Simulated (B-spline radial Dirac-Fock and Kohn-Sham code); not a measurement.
Form factor and incoherent scattering function of Am⁶⁺

System: americium as Am⁶⁺, configuration [Rn] 5f3.

Level of theory: configuration-average Dirac-Fock orbitals; a radial finite-basis atomic code. f₀ is the Fourier transform of the spherical electron density, S the Waller-Hartree incoherent function, and s = sin θ/λ. The electron scattering factor follows from the Mott-Bethe formula f_e = 0.023934 Å⁻¹·(Z − f₀)/s².

```tsv
s (Å⁻¹)	f₀	S	f_e (Å)
0	89.000	0.000	–
0.03	88.735	0.263	166.609
0.04	88.530	0.463	96.777
0.05	88.270	0.716	64.434
0.07	87.586	1.364	36.216
0.09	86.699	2.174	24.529
0.11	85.629	3.107	18.537
0.14	83.731	4.661	13.761
0.18	80.789	6.862	10.498
0.23	76.733	9.622	8.265
0.29	71.758	12.824	6.615
0.37	65.560	16.839	5.147
0.47	58.945	21.272	3.906
0.59	52.457	25.823	2.925
0.75	45.421	31.312	2.110
0.95	38.436	37.426	1.500
1.21	31.559	43.951	1.037
1.54	24.990	50.043	0.707
1.96	19.079	56.020	0.473
2.49	14.921	62.305	0.309
3.16	12.174	68.453	0.199
4.01	9.352	73.538	0.127
5.09	6.630	77.569	0.082
```

f₀ starts at the number of electrons, 89, and has fallen to half at s ≈ 0.78 Å⁻¹. The sum of ⟨r²⟩ over the electrons is 40.14 bohr². For an ion f_e diverges as s goes to zero, because of the net charge.

Values without a named source are computed, but for edge energies of neutral atoms, which are taken from tables.
